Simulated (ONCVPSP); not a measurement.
# What one change does to a pseudopotential (radon (Rn), ONCV)

ONCVPSP 4.0.1 input, shortened (lines: element, Z, core and valence counts, functional; n l f; lmax; l rc ep ncon nbas qcut; lloc lpopt rc5 dvloc0; l nproj debl; icmod fcfact rcfact), PBEsol, scalar-relativistic:

```
  Rn 86.00   12    3  -116133      upf
    1    0    2.00
    2    0    2.00
    2    1    6.00
    3    0    2.00
    3    1    6.00
    3    2   10.00
    4    0    2.00
    4    1    6.00
    4    2   10.00
    4    3   14.00
    5    0    2.00
    5    1    6.00
    5    2   10.00
    6    0    2.00
    6    1    6.00
    2
    0    1.60    0.00    5    8    3.90
    1    2.15    0.00    4    7    4.10
    2    1.60    0.00    4    8   10.30
    0    5    1.60    0.00
    0    0    3.50
    1    2    1.80
    2    1    2.30
    0    0.00    0.00
```

All-electron outer shells of the reference configuration (PBEsol, scalar-relativistic, ld1.x):

```csv
shell,level (eV),outermost node (bohr),outermost maximum (bohr)
5s,-201.64,0.42,0.72
5p,-127.73,0.45,0.81
5d,-46.24,0.48,0.94
6s,-21.94,0.90,1.64
6p,-7.74,1.04,2.06
```

Change: p: qcut 2.6.

Cutoffs: the cutoffs (Ha) at which the residual kinetic energy of the hardest occupied pseudo-wave falls to 1 and 0.1 mHa per electron; they do not see the model core or the augmentation charge, which bear on the density cutoff. Errors are all-electron minus pseudo energies relative to the spin-unpolarised reference configuration.

Question: Predict the effect on cutoff, ghosts and configuration errors.

Answer: The potential gets neither clearly harder nor softer (60 Ha and 69 Ha → 60 Ha and 69 Ha); the s channel sets the loose cutoff, while the largest relative change is in p, which becomes harder; of the 4 tests that both files solve, the error grows in 1 and shrinks in 0 by more than 15 % and 0.3 meV (median size 10.8 → 11.6 meV); neither file shows a bound ghost.

| quantity | base | changed |
| --- | --- | --- |
| cutoff, loose | 60 Ha | 60 Ha |
| cutoff, tight | 69 Ha | 69 Ha |
| loose cutoff by channel | s 60 Ha, p 8.0 Ha, d 34 Ha | s 60 Ha, p 24 Ha, d 34 Ha |
| bound ghosts | none | none |
| GHOST(+) flags under 300 eV | none | none |
| error for 5d10 6s2 6p5, meV [ΔE 11.78 eV] | -6.0 | -6.2 |
| error for 5d10 6s2 6p4, meV [ΔE 32.21 eV] | -16 | -17 |
| error for 5d10 6s2 6p3, meV [ΔE 61.98 eV] | -26 | -32 |
| error for 5d10 6s2 6p5.5, meV [ΔE 4.86 eV] | -2.5 | -2.5 |
| s: phases at 1.62 bohr within 0.05 rad from the reference energy up to (Ha; the scan ends near 5) | 2.0 | 2.0 |
| p: phases at 2.19 bohr within 0.05 rad from the reference energy up to (Ha; the scan ends near 5) | 3.5 | 3.6 |
| d: phases at 1.62 bohr within 0.05 rad from the reference energy up to (Ha; the scan ends near 5) | 0.3 | 0.3 |

Cost: of two timed runs behind this, the shorter needed 3.6 s of wall time and the longer 3.7 s, on one thread (processor not recorded).
